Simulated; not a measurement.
# Nudged elastic band run: BH8NOSSi2

Input file:

```yaml
crystal:
  periodic: [false, false, false]
  atoms:
    - { symbol: B, position_ang: [0.125485, -2.463953, 0.793847] }
    - { symbol: O, position_ang: [1.178557, -1.70154, 1.07169] }
    - { symbol: Si, position_ang: [1.349107, -0.062505, 0.537598] }
    - { symbol: Si, position_ang: [-0.536945, 0.827339, -0.365331] }
    - { symbol: "N", position_ang: [-0.162928, 2.55791, -0.570324] }
    - { symbol: S, position_ang: [-1.070548, 0.141235, -2.300841] }
    - { symbol: H, position_ang: [0.127463, -3.569277, 1.194168] }
    - { symbol: H, position_ang: [-0.796104, -2.071492, 0.17054] }
    - { symbol: H, position_ang: [1.764722, 0.658366, 1.723142] }
    - { symbol: H, position_ang: [2.464524, -0.084295, -0.383962] }
    - { symbol: H, position_ang: [-1.651773, 0.58005, 0.539611] }
    - { symbol: H, position_ang: [0.00507, 2.996104, 0.366689] }
    - { symbol: H, position_ang: [-1.011815, 3.057772, -0.926687] }
    - { symbol: H, position_ang: [-1.797716, -0.895012, -1.82134] }
basis:
  gaussian: { orbitals: STO-3G }
hamiltonian:
  xc: pbe0
  dispersion: d4
neb:
  order_check: false
  images: 9
  f_tol: 0.03
  max_iterations: 26
  initial_path: idpp
  final_atoms:
    - { symbol: B, position_ang: [0.98506292, -2.25634238, -0.15219797] }
    - { symbol: O, position_ang: [1.34593685, -1.61133851, 0.95619395] }
    - { symbol: Si, position_ang: [0.71675941, -0.07359708, 1.42807916] }
    - { symbol: Si, position_ang: [-0.70542901, 0.91479611, -0.03426937] }
    - { symbol: "N", position_ang: [0.23820834, 1.32431803, -1.48771376] }
    - { symbol: S, position_ang: [-2.35773008, -0.29297198, -0.59726339] }
    - { symbol: H, position_ang: [1.48784734, -3.29981319, -0.35561079] }
    - { symbol: H, position_ang: [0.19457299, -1.82524671, -0.91246595] }
    - { symbol: H, position_ang: [0.08299392, -0.30223632, 2.7094211] }
    - { symbol: H, position_ang: [1.88477534, 0.75028791, 1.6603604] }
    - { symbol: H, position_ang: [-1.23767089, 2.09374886, 0.63786669] }
    - { symbol: H, position_ang: [0.97752976, 2.02571446, -1.24400369] }
    - { symbol: H, position_ang: [-0.36536455, 1.82661789, -2.18031432] }
    - { symbol: H, position_ang: [-3.26039335, 0.69676491, -0.39928205] }
```

Launched with:

```bash
$ dft run input.yaml --threads 1 --pin off --max-ram 2048MiB --backend cpu --events-out ev --progress --plain --runs-dir out
```

Output, in part (warnings, iteration lines):

```
NEB end point (image 0): max|allowed force component| = 9.013e-3 eV/Å (the criterion of neb.relax_end_points is 1.000e-2)
NEB end point (image 10): max|allowed force component| = 6.637e-3 eV/Å (the criterion of neb.relax_end_points is 1.000e-2)
NEB iter   1: max|band force component| = 1.283e0 eV/Å  barrier→ = 0.3542 eV  barrier← = 0.3073 eV  Δτ_max = 0.2000 Å  (254 SCF iters)
NEB iter   2: max|band force component| = 8.527e-1 eV/Å  barrier→ = 0.2260 eV  barrier← = 0.1791 eV  Δτ_max = 0.2000 Å  (221 SCF iters)
NEB iter   3: max|band force component| = 3.580e-1 eV/Å  barrier→ = 0.1532 eV  barrier← = 0.1063 eV  CI = image 5  Δτ_max = 0.0711 Å  (226 SCF iters)
NEB iter   4: max|band force component| = 1.699e-1 eV/Å  barrier→ = 0.1350 eV  barrier← = 0.0882 eV  CI = image 6  Δτ_max = 0.0572 Å  (231 SCF iters)
NEB iter   5: max|band force component| = 1.302e-1 eV/Å  barrier→ = 0.1309 eV  barrier← = 0.0841 eV  CI = image 6  Δτ_max = 0.0753 Å  (227 SCF iters)
NEB iter   6: max|band force component| = 7.853e-2 eV/Å  barrier→ = 0.1261 eV  barrier← = 0.0792 eV  CI = image 6  Δτ_max = 0.1279 Å  (234 SCF iters)
NEB iter   7: max|band force component| = 9.147e-2 eV/Å  barrier→ = 0.1231 eV  barrier← = 0.0763 eV  CI = image 6  Δτ_max = 0.0638 Å  (227 SCF iters)
NEB iter   8: max|band force component| = 9.416e-2 eV/Å  barrier→ = 0.1208 eV  barrier← = 0.0739 eV  CI = image 6  Δτ_max = 0.0322 Å  (231 SCF iters)
NEB iter   9: max|band force component| = 8.624e-2 eV/Å  barrier→ = 0.1199 eV  barrier← = 0.0730 eV  CI = image 6  Δτ_max = 0.0321 Å  (231 SCF iters)
NEB iter  10: max|band force component| = 1.774e-1 eV/Å  barrier→ = 0.1189 eV  barrier← = 0.0720 eV  CI = image 6  Δτ_max = 0.0161 Å  (235 SCF iters)
NEB iter  11: max|band force component| = 8.074e-2 eV/Å  barrier→ = 0.1184 eV  barrier← = 0.0715 eV  CI = image 6  Δτ_max = 0.0320 Å  (234 SCF iters)
NEB iter  12: max|band force component| = 6.968e-2 eV/Å  barrier→ = 0.1175 eV  barrier← = 0.0706 eV  CI = image 6  Δτ_max = 0.0320 Å  (232 SCF iters)
NEB iter  13: max|band force component| = 7.445e-2 eV/Å  barrier→ = 0.1166 eV  barrier← = 0.0697 eV  CI = image 6  Δτ_max = 0.0160 Å  (231 SCF iters)
NEB iter  14: max|band force component| = 6.308e-2 eV/Å  barrier→ = 0.1162 eV  barrier← = 0.0693 eV  CI = image 6  Δτ_max = 0.0160 Å  (234 SCF iters)
NEB iter  15: max|band force component| = 5.361e-2 eV/Å  barrier→ = 0.1158 eV  barrier← = 0.0690 eV  CI = image 6  Δτ_max = 0.0160 Å  (233 SCF iters)
NEB iter  16: max|band force component| = 3.875e-2 eV/Å  barrier→ = 0.1154 eV  barrier← = 0.0686 eV  CI = image 6  Δτ_max = 0.0160 Å  (235 SCF iters)
NEB iter  17: max|band force component| = 5.127e-2 eV/Å  barrier→ = 0.1151 eV  barrier← = 0.0682 eV  CI = image 6  Δτ_max = 0.0080 Å  (236 SCF iters)
NEB iter  18: max|band force component| = 1.005e-1 eV/Å  barrier→ = 0.1149 eV  barrier← = 0.0680 eV  CI = image 6  Δτ_max = 0.0040 Å  (193 SCF iters)
NEB iter  19: max|band force component| = 4.312e-2 eV/Å  barrier→ = 0.1147 eV  barrier← = 0.0679 eV  CI = image 6  Δτ_max = 0.0080 Å  (183 SCF iters)
NEB iter  20: max|band force component| = 3.356e-2 eV/Å  barrier→ = 0.1145 eV  barrier← = 0.0676 eV  CI = image 6  Δτ_max = 0.0160 Å  (182 SCF iters)
NEB iter  21: max|band force component| = 4.069e-2 eV/Å  barrier→ = 0.1140 eV  barrier← = 0.0671 eV  CI = image 6  Δτ_max = 0.0080 Å  (236 SCF iters)
NEB iter  22: max|band force component| = 4.147e-2 eV/Å  barrier→ = 0.1137 eV  barrier← = 0.0669 eV  CI = image 6  Δτ_max = 0.0080 Å  (185 SCF iters)
NEB iter  23: max|band force component| = 4.270e-2 eV/Å  barrier→ = 0.1135 eV  barrier← = 0.0666 eV  CI = image 6  Δτ_max = 0.0080 Å  (186 SCF iters)
NEB iter  24: max|band force component| = 4.450e-2 eV/Å  barrier→ = 0.1132 eV  barrier← = 0.0663 eV  CI = image 6  Δτ_max = 0.0080 Å  (184 SCF iters)
NEB iter  25: max|band force component| = 5.696e-2 eV/Å  barrier→ = 0.1129 eV  barrier← = 0.0660 eV  CI = image 6  Δτ_max = 0.0040 Å  (189 SCF iters)
NEB iter  26: max|band force component| = 5.549e-2 eV/Å  barrier→ = 0.1127 eV  barrier← = 0.0659 eV  CI = image 6  Δτ_max = 0.0040 Å  (183 SCF iters)
Error: NEB band did not converge after 26 iterations: max|band force component| = 5.55e-2 eV/Å (threshold 3.0e-2); raise `neb.max_iterations` in a new run, which can start from the last band evaluated (`neb.initial_path`, with `crystal.atoms` and `neb.final_atoms` set to its first and last images), …
```

It did not converge within its limit. The band didn't meet its force threshold, so its energies are provisional: the largest band force was still 0.06 eV/Å, and over the last iterations the top stayed at 0.11 eV. Limits of this set-up: minimal basis.

Final band (atoms are numbered from 1 in the order of the input):

| image | path coordinate (Å) | energy (kJ/mol) | dihedral O2–Si3–Si4–S6 (°) |
| --- | --- | --- | --- |
| 0 | 0.00 | 0.0 | -73 |
| 1 | 0.80 | 0.7 | -56 |
| 2 | 1.59 | 2.6 | -41 |
| 3 | 2.39 | 5.6 | -27 |
| 4 | 3.19 | 8.4 | -12 |
| 5 | 3.98 | 9.9 | 2 |
| 6 | 4.77 | 10.9 | 9 |
| 7 | 5.58 | 9.9 | 12 |
| 8 | 6.39 | 6.6 | 21 |
| 9 | 7.20 | 4.9 | 37 |
| 10 | 8.01 | 4.5 | 54 |

The run took 24 min on 1 thread of Arm Neoverse N1 (shared host), peak memory 0.14 GiB.
